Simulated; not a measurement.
This geometry of CH6B2S (10 atoms, charge 0, multiplicity 1) is a first-order saddle point.

Method: RKS PBE-D4/def2-SVP.

```xyz
10
Properties=species:S:1:pos:R:3
B -0.962 1.165 -0.170
C -0.381 -0.105 0.554
B 1.133 -0.369 0.276
S 1.790 -1.437 -1.003
H -2.114 1.497 0.056
H -0.324 1.826 -0.971
H -0.619 0.023 1.636
H -1.064 -0.927 0.223
H 2.009 0.204 0.899
H 0.615 -1.929 -1.498
```

Which two structures does it join? (They come from a converged band through this point; their orientation in space is the band's.)

No bond is made or broken. The dihedral H6–B1–C2–B3 goes from -77 to 100°. The two ends are copies of one structure, up to a mirror image or an exchange of like atoms.

First end point:

```xyz
10
Properties=species:S:1:pos:R:3
B -0.726 1.073 -0.202
C -0.352 -0.024 0.843
B 1.016 -0.440 0.173
S 1.147 -1.441 -1.308
H -1.514 0.829 -1.100
H -0.188 2.166 -0.185
H -0.133 0.386 1.848
H -1.076 -0.863 0.871
H 2.088 -0.020 0.560
H -0.178 -1.717 -1.497
```

Last end point:

```xyz
10
Properties=species:S:1:pos:R:3
B -0.724 1.079 -0.201
C -0.354 -0.024 0.839
B 1.015 -0.441 0.170
S 1.147 -1.450 -1.304
H -0.183 2.170 -0.177
H -1.513 0.842 -1.098
H -0.135 0.381 1.847
H -1.079 -0.861 0.863
H 2.086 -0.019 0.555
H -0.178 -1.728 -1.491
```

How far does it lie above each of them?

16.4 kJ/mol above the first and 16.4 kJ/mol above the second. This is the barrier of this one path; another mechanism may lie lower.

The run took 5.6 min on 1 thread of Intel(R) Xeon(R) Processor @ 2.50GHz (Skylake/Cascade Lake) (shared host), peak memory 0.13 GiB.
